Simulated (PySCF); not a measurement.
**Radial density of Po²⁺ (polonium, charge +2)**

BHandHLYP, [Xe] 4f14 5d10 6s1 6p3, high-spin 5S determinant (an excited configuration). Calculation: PySCF 2.14, in aug-cc-pVTZ-PP with ECP60MDF; a scalar-relativistic core potential. This is the valence pseudo-density: the core potential removes the inner electrons and smooths the orbitals near the nucleus.

| r (bohr) | 4πr²ρ (e/bohr) | 4πr²(ρα − ρβ) |
| --- | --- | --- |
| 0.00563 | 2.321e-05 | 0.0000 |
| 0.00948 | 5.935e-05 | 0.0000 |
| 0.0159 | 0.0001302 | 0.0000 |
| 0.0268 | 0.0002202 | 0.0000 |
| 0.0451 | 0.0003070 | 0.0000 |
| 0.0758 | 0.0004105 | 0.0000 |
| 0.128 | 0.001790 | 0.0001 |
| 0.215 | 0.02312 | 0.0010 |
| 0.361 | 0.6666 | 0.0353 |
| 0.607 | 12.45 | 0.4889 |
| 1.02 | 20.46 | -0.0520 |
| 1.72 | 5.474 | 2.0328 |
| 2.89 | 1.355 | 1.2821 |
| 4.86 | 0.04699 | 0.0469 |
| 8.17 | 0.0001283 | 0.0001 |

Energies and moments cover only the electrons outside the core potential. Spin-orbit coupling, which splits the p, d and f shells strongly at this Z, is absent. Spin-orbit coupling is strong in this species (close to jj coupling), so the high-spin LS determinant is a model state, not a physical level.

Question: Where is the radial spin density 4πr²(ρα − ρβ) most negative, and why is it negative at all?

Answer: Around r = 1.02 bohr, down to -0.0520 e/bohr: exchange with the open shell polarises the paired shells in an unrestricted calculation.
